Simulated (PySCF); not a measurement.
# Correlation energy of Rn (radon, neutral)

[Xe] 4f14 5d10 6s2 6p5 7s1, 7s spin antiparallel (an excited configuration). Calculation: PySCF 2.14, in aug-cc-pVTZ-DK3 (9s8p6d3f, 84 functions); scalar relativity by spin-free X2C-1e. Frozen: [Xe] 4f14 5d10; 8 electrons correlated.

MP2 pair energies summed by pair of shells (mhartree):

```
 pair  energy  share (%)
6p-6p  -63.69       53.4
6s-6p  -32.19       27.0
6p-7s  -16.43       13.8
6s-6s   -5.30        4.4
6s-7s   -1.62        1.4
```

Total MP2 correlation energy: -119.23 mhartree.

Same-spin part -29.66 and opposite-spin part -89.57 mhartree; SCS-MP2 scales them by 1/3 and 6/5 to -117.37 mhartree.
